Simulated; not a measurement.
Program: an electronic-structure code.

Input file:

```yaml
crystal:
  lattice:
    - [11.518769, 0.0, 0.0]
    - [5.759385, 9.975547, 0.0]
    - [0.0, 0.0, 17.868765]
  atoms:
    - { symbol: H, position: [0.1111111, 0.1111111, 0.0559636] }
    - { symbol: H, position: [0.4444444, 0.1111111, 0.0559636] }
    - { symbol: H, position: [0.7777778, 0.1111111, 0.0559636] }
    - { symbol: H, position: [0.1111111, 0.4444444, 0.0559636] }
    - { symbol: H, position: [0.4444444, 0.4444444, 0.0559636] }
    - { symbol: H, position: [0.7777778, 0.4444444, 0.0559636] }
    - { symbol: H, position: [0.1111111, 0.7777778, 0.0559636] }
    - { symbol: H, position: [0.4444444, 0.7777778, 0.0559636] }
    - { symbol: H, position: [0.7777778, 0.7777778, 0.0559636] }
    - { symbol: Si, position: [0.1111111, 0.1111111, 0.1399089] }
    - { symbol: Si, position: [0.4444444, 0.1111111, 0.1399089] }
    - { symbol: Si, position: [0.7777778, 0.1111111, 0.1399089] }
    - { symbol: Si, position: [0.1111111, 0.4444444, 0.1399089] }
    - { symbol: Si, position: [0.4444444, 0.4444444, 0.1399089] }
    - { symbol: Si, position: [0.7777778, 0.4444444, 0.1399089] }
    - { symbol: Si, position: [0.1111111, 0.7777778, 0.1399089] }
    - { symbol: Si, position: [0.4444444, 0.7777778, 0.1399089] }
    - { symbol: Si, position: [0.7777778, 0.7777778, 0.1399089] }
    - { symbol: Si, position: [-0.11084104, 0.22217656, 0.18143294] }
    - { symbol: Si, position: [0.22272811, 0.22198453, 0.1845523] }
    - { symbol: Si, position: [0.55538802, 0.22216113, 0.18306648] }
    - { symbol: Si, position: [-0.11050405, 0.55542769, 0.18316627] }
    - { symbol: Si, position: [0.22216696, 0.55540086, 0.18267563] }
    - { symbol: Si, position: [0.55552736, 0.55542568, 0.18345609] }
    - { symbol: Si, position: [-0.11082362, 0.88841778, 0.18132429] }
    - { symbol: Si, position: [0.22036119, 0.89018906, 0.18493733] }
    - { symbol: Si, position: [0.55551865, 0.88915569, 0.18428353] }
    - { symbol: Si, position: [-0.10974392, 0.22509488, 0.31398239] }
    - { symbol: Si, position: [0.23152398, 0.20856099, 0.31677454] }
    - { symbol: Si, position: [0.5560446, 0.22123251, 0.31496192] }
    - { symbol: Si, position: [-0.110265, 0.553183, 0.31519622] }
    - { symbol: Si, position: [0.22563692, 0.55298538, 0.31438726] }
    - { symbol: Si, position: [0.55881657, 0.55426656, 0.31569702] }
    - { symbol: Si, position: [-0.11214691, 0.88461642, 0.31385918] }
    - { symbol: Si, position: [0.24114572, 0.88976418, 0.32030936] }
    - { symbol: Si, position: [0.54737102, 0.89266303, 0.31648281] }
    - { symbol: Si, position: [0.01064392, -0.00676586, 0.32843981] }
    - { symbol: Si, position: [0.33975729, 0.00075127, 0.38163419] }
    - { symbol: Si, position: [0.66523716, -0.00085474, 0.35771399] }
    - { symbol: Si, position: [0.00789506, 0.3297531, 0.35779268] }
    - { symbol: Si, position: [0.3333967, 0.33061983, 0.3578887] }
    - { symbol: Si, position: [0.6680536, 0.33085375, 0.35799202] }
    - { symbol: Si, position: [0.00377073, 0.66247898, 0.35702888] }
    - { symbol: Si, position: [0.33591612, 0.66429149, 0.35853117] }
    - { symbol: Si, position: [0.66720011, 0.66885197, 0.35835116] }
    - { symbol: H, position: [0.67118836, -0.00149907, 0.44178725] }
    - { symbol: H, position: [8.6e-05, 0.33070749, 0.44181467] }
    - { symbol: H, position: [0.3350471, 0.33344498, 0.44202471] }
    - { symbol: H, position: [0.6721462, 0.32915595, 0.44207636] }
    - { symbol: H, position: [0.0012367, 0.66682716, 0.4413832] }
    - { symbol: H, position: [0.3362134, 0.66243652, 0.44265229] }
    - { symbol: H, position: [0.66857415, 0.66549467, 0.44248985] }
    - { symbol: B, position: [0.00792062, 0.83199095, 0.56091502] }
    - { symbol: F, position: [0.12531459, 0.73158501, 0.5821435] }
    - { symbol: F, position: [0.00279737, 0.92117232, 0.51187032] }
    - { symbol: F, position: [-0.10435776, 0.84562956, 0.58894565] }
basis:
  ecutwfc: 420.0
kpoints:
  mp_grid: { grid: [2, 2, 1] }
hamiltonian:
  xc: pbe
  pseudopotentials: { kind: paw, paw: { folder: soft_1 } }
scf:
  occupations: { method: gaussian, width: 0.05 }
  lower_state_search: "off"
  max_iter: 82
neb:
  images: 3
  f_tol: 0.05
  max_iterations: 8
  order_check: false
  spring: 0.1
  optimiser: fire
  constraints:
    - { sites: [0, 1, 2, 3, 4, 5, 6, 7, 8, 9, 10, 11, 12, 13, 14, 15, 16, 17] }
  final_atoms:
    - { symbol: H, position: [0.1111111, 0.1111111, 0.0559636] }
    - { symbol: H, position: [0.4444444, 0.1111111, 0.0559636] }
    - { symbol: H, position: [0.7777778, 0.1111111, 0.0559636] }
    - { symbol: H, position: [0.1111111, 0.4444444, 0.0559636] }
    - { symbol: H, position: [0.4444444, 0.4444444, 0.0559636] }
    - { symbol: H, position: [0.7777778, 0.4444444, 0.0559636] }
    - { symbol: H, position: [0.1111111, 0.7777778, 0.0559636] }
    - { symbol: H, position: [0.4444444, 0.7777778, 0.0559636] }
    - { symbol: H, position: [0.7777778, 0.7777778, 0.0559636] }
    - { symbol: Si, position: [0.1111111, 0.1111111, 0.1399089] }
    - { symbol: Si, position: [0.4444444, 0.1111111, 0.1399089] }
    - { symbol: Si, position: [0.7777778, 0.1111111, 0.1399089] }
    - { symbol: Si, position: [0.1111111, 0.4444444, 0.1399089] }
    - { symbol: Si, position: [0.4444444, 0.4444444, 0.1399089] }
    - { symbol: Si, position: [0.7777778, 0.4444444, 0.1399089] }
    - { symbol: Si, position: [0.1111111, 0.7777778, 0.1399089] }
    - { symbol: Si, position: [0.4444444, 0.7777778, 0.1399089] }
    - { symbol: Si, position: [0.7777778, 0.7777778, 0.1399089] }
    - { symbol: Si, position: [-0.11084104, 0.22217656, 0.18143294] }
    - { symbol: Si, position: [0.22272811, 0.22198453, 0.1845523] }
    - { symbol: Si, position: [0.55538802, 0.22216113, 0.18306648] }
    - { symbol: Si, position: [-0.11050405, 0.55542769, 0.18316627] }
    - { symbol: Si, position: [0.22216696, 0.55540086, 0.18267563] }
    - { symbol: Si, position: [0.55552736, 0.55542568, 0.18345609] }
    - { symbol: Si, position: [-0.11082362, 0.88841778, 0.18132429] }
    - { symbol: Si, position: [0.22036119, 0.89018906, 0.18493733] }
    - { symbol: Si, position: [0.55551865, 0.88915569, 0.18428353] }
    - { symbol: Si, position: [-0.10974392, 0.22509488, 0.31398239] }
    - { symbol: Si, position: [0.23152398, 0.20856099, 0.31677454] }
    - { symbol: Si, position: [0.5560446, 0.22123251, 0.31496192] }
    - { symbol: Si, position: [-0.110265, 0.553183, 0.31519622] }
    - { symbol: Si, position: [0.22563692, 0.55298538, 0.31438726] }
    - { symbol: Si, position: [0.55881657, 0.55426656, 0.31569702] }
    - { symbol: Si, position: [-0.11214691, 0.88461642, 0.31385918] }
    - { symbol: Si, position: [0.24114572, 0.88976418, 0.32030936] }
    - { symbol: Si, position: [0.54737102, 0.89266303, 0.31648281] }
    - { symbol: Si, position: [0.01064392, -0.00676586, 0.32843981] }
    - { symbol: Si, position: [0.33975729, 0.00075127, 0.38163419] }
    - { symbol: Si, position: [0.66523716, -0.00085474, 0.35771399] }
    - { symbol: Si, position: [0.00789506, 0.3297531, 0.35779268] }
    - { symbol: Si, position: [0.3333967, 0.33061983, 0.3578887] }
    - { symbol: Si, position: [0.6680536, 0.33085375, 0.35799202] }
    - { symbol: Si, position: [0.00377073, 0.66247898, 0.35702888] }
    - { symbol: Si, position: [0.33591612, 0.66429149, 0.35853117] }
    - { symbol: Si, position: [0.66720011, 0.66885197, 0.35835116] }
    - { symbol: H, position: [0.67118836, -0.00149907, 0.44178725] }
    - { symbol: H, position: [8.6e-05, 0.33070749, 0.44181467] }
    - { symbol: H, position: [0.3350471, 0.33344498, 0.44202471] }
    - { symbol: H, position: [0.6721462, 0.32915595, 0.44207636] }
    - { symbol: H, position: [0.0012367, 0.66682716, 0.4413832] }
    - { symbol: H, position: [0.3362134, 0.66243652, 0.44265229] }
    - { symbol: H, position: [0.66857415, 0.66549467, 0.44248985] }
    - { symbol: B, position: [0.00792062, 0.83199095, 0.56091502] }
    - { symbol: F, position: [0.12531459, 0.73158501, 0.5821435] }
    - { symbol: F, position: [0.00279737, 0.92117232, 0.51187032] }
    - { symbol: F, position: [-0.10435776, 0.84562956, 0.58894565] }
```

Launched with:

```bash
$ dft run input.yaml --threads 4 --pin off --max-ram 10240MiB --backend cpu --events-out ev --progress --plain --runs-dir out
```

Q: What does the program answer?

A: The program refused the input.

```
Error: invalid value for `neb.final_atoms`: is identical to crystal.atoms — the two endpoints must differ for a path to exist
```

Cost: the PBE path search behind this (56 atoms in its input) lasted 0.03 s of wall time on 4 threads of Arm Neoverse V2. The host was shared, and the program was a development build.
